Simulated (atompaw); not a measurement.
# How hard is this iridium (Ir) PAW (atompaw) potential?

atompaw 4.2.0.5 input, output lines left out:

```
Ir 77
LDA-PW scalarrelativistic loggrid 2001 logderivrange -6 5 276
6 6 5 4 0 0
6 1 0
5 2 7
0 0 0
c
c
c
c
c
v
c
c
c
v
v
c
c
v
c
2
2.25 2.15 1.70 1.35
y
2.9
n
n
y
1.6
n
custom rrkj gramschmidtortho sinc
bessel
2.25
2.25
1.75
1.55
2.25
2.25
```

The pseudo-atom Hamiltonian at the reference potential is diagonalised in spherical Bessel functions j_l(qr) that vanish at 20 bohr, with q² up to the cutoff. All-electron valence levels (Ry): 6s -0.4839, 5p -4.0369, 6p -0.0989, 5d -0.5406.

Q: How do the lowest levels (Ry) of each channel move with the cutoff, and are there ghosts?

A:

```tsv
cutoff (Ry)	s #1	s #2	p #1	p #2	p #3	d #1	d #2	f #1	Σ f·Δε (mRy)
8	-0.4835	0.0088	-3.2167	-0.0443	0.0636	-0.4047	0.0686	0.1146	5873.9
10	-0.4837	0.0087	-3.5559	-0.0581	0.0601	-0.4757	0.0681	0.1146	3341.0
15	-0.4838	0.0087	-3.9494	-0.0803	0.0556	-0.5302	0.0677	0.1146	598.5
18	-0.4839	0.0087	-3.9998	-0.0851	0.0548	-0.5389	0.0676	0.1146	234.3
21	-0.4839	0.0087	-4.0233	-0.0885	0.0543	-0.5401	0.0675	0.1146	85.3
30	-0.4839	0.0087	-4.0362	-0.0949	0.0532	-0.5404	0.0674	0.1146	5.8
35	-0.4839	0.0087	-4.0363	-0.0970	0.0529	-0.5406	0.0674	0.1146	4.1
40	-0.4839	0.0087	-4.0365	-0.0980	0.0528	-0.5406	0.0674	0.1146	2.8
45	-0.4839	0.0087	-4.0367	-0.0987	0.0527	-0.5406	0.0674	0.1146	1.2
55	-0.4839	0.0087	-4.0368	-0.0989	0.0526	-0.5406	0.0674	0.1146	0.6
60	-0.4840	0.0087	-4.0368	-0.0989	0.0526	-0.5406	0.0674	0.1146	0.5
400	-0.4840	0.0087	-4.0369	-0.0989	0.0526	-0.5406	0.0674	0.1146	0.0
```

Result: no extra level below or beside the all-electron valence levels (s, p, d, f tested); 10 mRy is reached at 30 Ry and 1 mRy at 50 Ry.

The atompaw run behind this took 6.3 s on one thread (processor not recorded).
